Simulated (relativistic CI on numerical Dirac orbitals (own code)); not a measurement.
Electric-dipole lines of Rn LXI

Method of calculation: Dirac-Coulomb-Breit CI, orbitals from a KLI potential per configuration, a model potential for QED, unscaled Slater integrals (own radial code, finite nucleus).

Configuration list (outside the closed core [Ne]): 3s2 3p6 3d8, 3s2 3p5 3d9, 3s2 3p4 3d10, 3s 3p6 3d9, 3p6 3d10, 3s 3p5 3d10, 3s2 3p6 3d7 4s, 3s2 3p6 3d7 4p, 3s2 3p4 3d9 4s, 3s2 3p6 3d7 4d, 3s2 3p4 3d9 4p, 3s2 3p5 3d8 4s, 3s2 3p6 3d7 4f, 3s2 3p4 3d9 4d, 3s2 3p5 3d8 4p, 3s 3p5 3d9 4s. Levels of other configurations are missing.

```
λ vac (Å)                      Lower                       Upper   A (s⁻¹)        gf  Branching (%)
   4.0838       3s2 3p6 3d8 3F_4 [1]  3s2 3p5 3d8 4s 3D°_3 [195]  2.87e+13  5.02e-01           71.9
   4.0904       3s2 3p6 3d8 3F_4 [1]  3s2 3p5 3d8 4s 5D°_4 [187]  1.56e+13  3.52e-01           75.4
   4.1280       3s2 3p6 3d8 3F_4 [1]  3s2 3p5 3d8 4s 3F°_4 [176]  3.02e+13  6.95e-01           91.1
   4.1349       3s2 3p6 3d8 3F_4 [1]  3s2 3p5 3d8 4s 5F°_5 [175]  1.17e+13  3.29e-01           82.2
   4.1546       3s2 3p6 3d8 1D_2 [2]  3s2 3p5 3d8 4s 1F°_3 [174]  3.55e+13  6.43e-01           89.2
   4.1599       3s2 3p6 3d8 3F_4 [1]  3s2 3p5 3d8 4s 3G°_5 [166]  4.38e+13  1.25e+00           98.5
   4.4364       3s2 3p6 3d8 3F_4 [1]   3s2 3p6 3d7 4p 3D°_3 [99]  1.54e+13  3.18e-01           84.9
   4.4564       3s2 3p6 3d8 3F_4 [1]   3s2 3p6 3d7 4p 3F°_4 [96]  2.55e+13  6.84e-01           94.4
   4.4608       3s2 3p6 3d8 1G_4 [6]  3s2 3p6 3d7 4p 1G°_4 [136]  1.94e+13  5.21e-01           78.6
   4.6002       3s2 3p6 3d8 3F_4 [1]   3s2 3p6 3d7 4p 3G°_5 [74]  1.90e+13  6.64e-01           99.5
   4.6187       3s2 3p6 3d8 3F_4 [1]   3s2 3p6 3d7 4p 5D°_4 [66]  1.40e+13  4.04e-01           99.5
   4.6204       3s2 3p6 3d8 1G_4 [6]  3s2 3p6 3d7 4p 1G°_4 [114]  2.05e+13  5.92e-01           88.6
   10.847       3s2 3p6 3d8 3F_2 [8]      3s2 3p5 3d9 3D°_1 [23]  1.57e+13  8.30e-01           73.8
   10.889       3s2 3p6 3d8 3F_3 [4]      3s2 3p5 3d9 3F°_3 [21]  4.77e+12  5.94e-01           24.7
   10.934     3s2 3p5 3d9 3F°_3 [17]      3s2 3p4 3d10 1D_2 [29]  1.71e+13  1.54e+00           67.3
   10.968       3s2 3p6 3d8 3F_3 [4]      3s2 3p5 3d9 3P°_2 [20]  5.93e+12  5.35e-01           33.4
   11.061       3s2 3p6 3d8 1G_4 [6]      3s2 3p5 3d9 3F°_3 [21]  1.32e+13  1.70e+00           68.5
   11.084       3s2 3p6 3d8 3P_2 [5]      3s2 3p5 3d9 3P°_2 [20]  6.76e+12  6.23e-01           38.1
   11.238       3s2 3p6 3d8 3F_2 [8]      3s2 3p5 3d9 3F°_2 [22]  8.54e+12  8.08e-01           99.6
   12.594     3s2 3p5 3d9 1D°_2 [11]        3s 3p6 3d9 1D_2 [25]  5.97e+12  7.10e-01           35.3
   12.615     3s2 3p5 3d9 3F°_4 [10]        3s 3p6 3d9 3D_3 [24]  1.11e+13  1.86e+00           65.4
   12.850     3s2 3p5 3d9 3D°_3 [12]        3s 3p6 3d9 1D_2 [25]  6.05e+12  7.49e-01           35.8
   12.863     3s2 3p5 3d9 3F°_3 [17]        3s 3p6 3d9 3D_2 [27]  8.45e+12  1.05e+00           57.7
   13.036     3s2 3p5 3d9 3D°_3 [12]        3s 3p6 3d9 3D_3 [24]  4.38e+12  7.81e-01           25.7
   13.127     3s2 3p4 3d10 3P_2 [18]      3s 3p5 3d10 3P°_2 [30]  7.95e+12  1.03e+00           72.9
   20.060   3s2 3p6 3d7 4s 5F_5 [32]  3s2 3p5 3d8 4s 5D°_4 [187]  4.20e+12  2.28e+00           20.3
   20.208       3s2 3p6 3d8 3F_4 [1]      3s2 3p5 3d9 3D°_3 [12]  3.63e+12  1.56e+00           90.9
   20.654       3s2 3p6 3d8 3F_3 [4]      3s2 3p5 3d9 3D°_2 [14]  2.05e+12  6.54e-01           74.3
   20.867       3s2 3p6 3d8 1G_4 [6]      3s2 3p5 3d9 3F°_3 [17]  2.14e+12  9.77e-01           79.3
   21.001     3s2 3p5 3d9 3D°_3 [12]      3s2 3p4 3d10 3P_2 [18]  3.65e+12  1.21e+00           65.3
   21.178   3s2 3p6 3d7 4s 5F_5 [32]  3s2 3p5 3d8 4s 5F°_5 [175]  2.25e+12  1.67e+00           15.9
   21.274       3s2 3p6 3d8 1D_2 [2]      3s2 3p5 3d9 1D°_2 [11]  1.92e+12  6.50e-01           95.3
   21.311       3s2 3p6 3d8 3F_4 [1]      3s2 3p5 3d9 3F°_4 [10]  8.57e+11  5.25e-01           90.7
   29.763  3s2 3p6 3d7 4p 3F°_3 [48]   3s2 3p6 3d7 4d 3G_4 [168]  2.12e+12  2.53e+00           94.5
   29.808  3s2 3p6 3d7 4p 3G°_5 [39]   3s2 3p6 3d7 4d 3H_6 [154]  2.25e+12  3.89e+00           98.1
   29.867  3s2 3p6 3d7 4p 3F°_4 [38]   3s2 3p6 3d7 4d 3D_3 [152]  1.85e+12  1.73e+00           93.6
   33.999   3s2 3p6 3d7 4s 3F_4 [33]   3s2 3p6 3d7 4p 3F°_4 [96]  1.11e+12  1.74e+00            4.1
   34.037   3s2 3p6 3d7 4s 5F_5 [32]   3s2 3p6 3d7 4p 3G°_5 [94]  8.88e+11  1.70e+00           12.1
   34.063   3s2 3p6 3d7 4s 3P_2 [34]   3s2 3p6 3d7 4p 3D°_3 [99]  1.39e+12  1.69e+00            7.7
   34.067   3s2 3p6 3d7 4s 3D_3 [36]  3s2 3p6 3d7 4p 3F°_4 [101]  1.55e+12  2.42e+00           47.6
   34.088   3s2 3p6 3d7 4s 5F_5 [32]   3s2 3p6 3d7 4p 5G°_6 [93]  1.59e+12  3.60e+00          100.0
   34.095   3s2 3p6 3d7 4s 3F_4 [33]   3s2 3p6 3d7 4p 3D°_3 [95]  1.40e+12  1.71e+00            7.4
   34.109   3s2 3p6 3d7 4s 5F_4 [41]  3s2 3p6 3d7 4p 5G°_5 [122]  1.55e+12  2.98e+00           74.7
   34.181   3s2 3p6 3d7 4s 5F_5 [45]  3s2 3p6 3d7 4p 5G°_6 [125]  1.54e+12  3.51e+00           98.7
   34.324   3s2 3p6 3d7 4s 3H_6 [52]  3s2 3p6 3d7 4p 3I°_7 [133]  1.57e+12  4.17e+00          100.0
```

Terms are leading LS components. Brackets give the number of a level in order of energy, since labels repeat. The list gives strong lines, with weight on those to low levels, without lines whose two gauges differ by over a factor of 2.5, among the lowest 200 of 1397 levels, so that lines to higher ones, which can be the strongest, are missing. Levels whose partners in the same complex of configurations lie outside the list can be far off, and so can their lines. Rates are taken at the computed energies, electric ones in the length gauge.

At this charge energies of transitions that change n are usually good to better than 1 %, and those within a shell (Δn = 0) to a few per cent.

LS names give the leading component of a level, which can be under half, so a name can repeat, a term be missing and a line seem to break the LS rules.

The calculation behind this took 0.66 s (wall time) on one thread (processor not recorded).
